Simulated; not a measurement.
`C[SiH](F)[O][AlH2]` and `C[SiH2][SiH](C)F` differ in one atom or group.

PBE0-D4/def2-TZVP geometries, multiplicity 1. Each molecule was computed in one conformer, which needn't be the lowest.

```json
{"property": "LUMO energy (PBE0/def2-TZVPP) / eV", "`C[SiH](F)[O][AlH2]`": "-1.22"}
{"property": "size of the dipole moment (PBE/def2-TZVPP) / D", "`C[SiH](F)[O][AlH2]`": "1.48"}
{"property": "HOMO–LUMO gap (PBE/def2-TZVPP) / eV", "`C[SiH](F)[O][AlH2]`": "5.13"}
{"property": "HOMO–LUMO gap (ωB97M-V/def2-TZVPP) / eV", "`C[SiH](F)[O][AlH2]`": "11.04"}
{"property": "HOMO energy (PBE0/def2-TZVPP) / eV", "`C[SiH](F)[O][AlH2]`": "-8.45"}
{"property": "HOMO energy (B3LYP/def2-TZVPP) / eV", "`C[SiH](F)[O][AlH2]`": "-8.27"}
```

Q: What does the change do to each property? (Best estimate.)

A: the program gave:
```csv
property,`C[SiH2][SiH](C)F`,shift
LUMO energy (PBE0/def2-TZVPP) / eV,-0.11,1.11
size of the dipole moment (PBE/def2-TZVPP) / D,1.06,-0.42
HOMO–LUMO gap (PBE/def2-TZVPP) / eV,5.60,0.47
HOMO–LUMO gap (ωB97M-V/def2-TZVPP) / eV,11.36,0.32
HOMO energy (PBE0/def2-TZVPP) / eV,-7.74,0.71
HOMO energy (B3LYP/def2-TZVPP) / eV,-7.56,0.71
```

With PBE0 the HOMO rises by 0.71 eV and the LUMO rises by 1.11 eV, so the gap widens by about 0.40 eV. PBE moves the HOMO by 0.57 eV and ωB97M-V by 0.89 eV. Dipoles are sizes alone; their direction can turn.

B3LYP here is the variant with VWN-RPA as its local correlation; programs differ in this.

Positive LUMOs are unbound, so they and the gaps depend on the basis.

Wall-clock times of runs on species here (11 to 14 atoms): PBE0-D4/def2-TZVPP single point (2 runs), 1.9 to 2.4 s each; B97M-V/def2-TZVPP single point, 4.7 s; wB97M-V/def2-TZVPP single point (2 runs), 6.5 to 9.5 s each; PBE0-D4/def2-TZVP relaxation (2 runs), 13 to 79 s each; PBE0-D4/def2-TZVP vibrational analysis, 1.8 min. They ran on 4 threads of AMD EPYC 9R45 or Arm Neoverse V2. The hosts were shared with other jobs. The program was a development build.
